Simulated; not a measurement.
A set of 12 reactions (ligand exchange), with CCSD(T)/CBS values in kJ/mol:

| reaction | ΔE |
| --- | --- |
| `[OH][Ga]([Cl])[Cl]` + `CNC` → `C[N](C)[Ga]([OH])[Cl]` + HCl | 60.6 |
| `CB(S)C(N)F` + CH₃OH → `COB(C)S` + `NCF` | -132.9 |
| `[CH3][GeH]([CH3])[Cl]` + HBr → `[CH3][GeH]([CH3])[Br]` + HCl | -10.0 |
| `[SiH3]P[SiH3]` + `CCO` → `CCO[SiH3]` + `[SiH3]P` | -59.4 |
| `N[SiH2]OC[SiH3]` + `CC(N)N` → `CC(N)N[SiH3]` + `CO[SiH2]N` | -64.0 |
| `FB(F)c1ccccc1` + CH₃SH → `CSB(F)F` + `c1ccccc1` | -38.3 |
| `BCBS` + HCl → `BCBCl` + H₂S | -4.1 |
| `[OH][SnH]([Cl])[SiH2]F` + `[SiH3]S` → `F[SiH2]S[SiH3]` + `[OH][SnH2][Cl]` | -53.3 |
| `C[S][SnH2][S]C` + HCl → `C[S][SnH2][Cl]` + CH₃SH | -32.7 |
| `[CH3][Ge][Cl]` + H–F → `[F][Ge][Cl]` + CH₄ | -131.0 |
| `CBO[SiH2][SiH3]` + H–F → `CBO[SiH2]F` + SiH₄ | -159.7 |
| `S[SiH2][SeH]` + CH₃SH → `CS[SiH2][SeH]` + H₂S | -5.1 |

Program: an electronic-structure code. Geometries: PBE0-D4/def2-TZVP. ΔE: electronic, gas phase. CCSD(T)/CBS is the MP2 limit (def2-TZVPP, def2-QZVPP) plus CCSD(T) − MP2 in def2-TZVPP, frozen cores. This one scheme is used for every species. DFT in def2-TZVPP. B3LYP here is the variant with VWN-RPA as its local correlation; programs differ in this. def2 core potentials past Kr. For Br, Ga, Ge, Se, Sn outer-core shells are correlated without core-valence functions, which leaves a few kJ/mol of doubt a bond. Scalar relativity is left out up to krypton. One conformer a species, not always the lowest.

Q: Give the mean, mean absolute and largest difference (level minus CCSD(T)/CBS, kJ/mol) for: PBE-D4, r2SCAN-D4, ωB97X-V, PBE, r2SCAN, B3LYP, HF/def2-TZVPP, MP2/def2-TZVPP, CCSD/def2-TZVPP, CCSD(T)/def2-TZVPP, SCS-MP2/def2-QZVPP, HF/CBS(def2), MP2/CBS(def2), CCSD/CBS(def2). (An estimate is asked.)

A: the program gave:
```csv
level,mean,mean absolute,largest
PBE-D4,4.9,7.7,23.5
r2SCAN-D4,-0.8,3.9,-17.4
ωB97X-V,-1.4,3.8,-15.0
PBE,4.0,8.3,15.8
r2SCAN,-1.0,4.7,-18.3
B3LYP,-2.7,8.5,-23.2
HF/def2-TZVPP,-8.0,16.3,-37.1
MP2/def2-TZVPP,-2.1,2.7,-7.6
CCSD/def2-TZVPP,-1.2,2.8,-6.9
CCSD(T)/def2-TZVPP,-0.4,1.1,-2.4
SCS-MP2/def2-QZVPP,-3.7,4.4,-14.1
HF/CBS(def2),-8.9,17.2,-40.1
MP2/CBS(def2),-1.7,2.3,-5.4
CCSD/CBS(def2),-0.8,2.0,-4.7
```

The largest T1 diagnostic in the set is 0.014, for `[F][Ge][Cl]` (customary mark 0.02).

CCSD(T)/CBS is a level of theory with its own doubt, and the functionals carry their triple-zeta basis error, so these figures describe this set and don't rank the functionals.

Wall-clock times of runs on species here (2 to 15 atoms): PBE-D4/def2-TZVPP single point (41 runs), 0.2 to 10 s each on 2 to 4 threads, plus one NVIDIA H100 GPU for 4 of the runs; wB97X-V/def2-TZVPP single point (41 runs), 0.4 to 25 s each on 2 to 4 threads, plus one NVIDIA H100 GPU for 4 of the runs; PBE0-D4/def2-TZVP relaxation (41 runs), 0.6 s to 5.3 min each on 2 to 4 threads, plus one NVIDIA H100 GPU for 7 of the runs; PBE0-D4/def2-TZVP vibrational analysis (30 runs), 1.2 s to 8.5 min each on 2 to 4 threads, plus one NVIDIA H100 GPU for 2 of the runs. They ran on various AMD EPYC, Arm Neoverse and Intel Xeon processors (where recorded). Some hosts and some GPUs were shared, so the times are rough. The program was a development build.
